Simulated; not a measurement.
Starting geometry of a relaxation: [SiHF]+ (intended: bonds Si1–H2, Si1–F3), every atom displaced at random, sigma 0.20 A.

```xyz
3

Si     0.3372    -0.1030     0.7580
H     -1.0576    -0.8123    -0.1518
F      0.7204     0.9153    -0.6063
```
Charge +1, spin multiplicity 2.

**Question.** Where does a relaxation with frozen-core CCSD(T)/def2-TZVP, unrestricted take it?

**Answer.** After 6 energy evaluations the energy has fallen by 25.6 kcal/mol and the intended bonds are there. Against the start: Newly counted as bonds: Si1–H2 (1.81 → 1.51 Å). The end point (Cs): minimum.

Final geometry:
```xyz
3

Si     0.2048    -0.0839     0.5021
H     -1.0011    -0.8418    -0.0008
F      0.7963     0.9257    -0.5014
```

At the end point <S²> of the reference = 0.76. Bonds are judged by distance (1.2 times the sum of covalent radii, 1.32 for bridging hydrogen, 1.5 where pieces are held stiffly; atoms across a flat four-ring of two O, N, S or halogen bridges, and doubly bridged s-block atoms, are not joined).
